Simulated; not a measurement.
Consider the formal exchange of groups at a B–O bond: `CCOBO` + `O[SiH2]F` → `OB[SiH](O)F` + `CCO`.

Computed with an electronic-structure code on PBE0-D4/def2-TZVP structures; ΔE is electronic, products minus reactants. CBS: MP2 limit from def2 TZ/QZ plus the TZ coupled-cluster correction, frozen cores. Functionals use def2-TZVPP. One conformer a species, not always the lowest.

CCSD(T)/CBS gives +173.4 kJ/mol.

Q: Another level gave +176.4 kJ/mol. Which?
A. PBE-D4/def2-TZVPP
B. HF/def2-TZVPP
C. r2SCAN-D4/def2-TZVPP
D. PBE0/def2-TZVPP

A: C. r2SCAN-D4 176.4, PBE-D4 160.7, PBE0 166.4, HF/def2-TZVPP 188.8 kJ/mol.

Largest T1 diagnostic among the species: 0.013.

In def2-TZVPP, CCSD(T) changes the Hartree–Fock value by −13.2 kJ/mol (the triples alone add −0.7 kJ/mol) and MP2 changes it by −6.6 kJ/mol. From PBE to PBE0 (25 % exact exchange), in def2-TZVPP and without D4, ΔE moves by +5.4 kJ/mol.

CCSD(T)/CBS has its own doubt, a few kJ/mol and more with outer-core shells, so smaller differences from it don't rank the levels.

Wall times of runs on species here (6 to 12 atoms): PBE0-D4/def2-TZVPP single point (4 runs), 1.4 to 3.8 s each; CCSD(T)/def2-TZVPP single point (4 runs), 16 s to 2.9 min each. They ran on 2 to 4 threads of Arm Neoverse V1 (where recorded). Some hosts were shared, so the times are rough. The program was a development build.
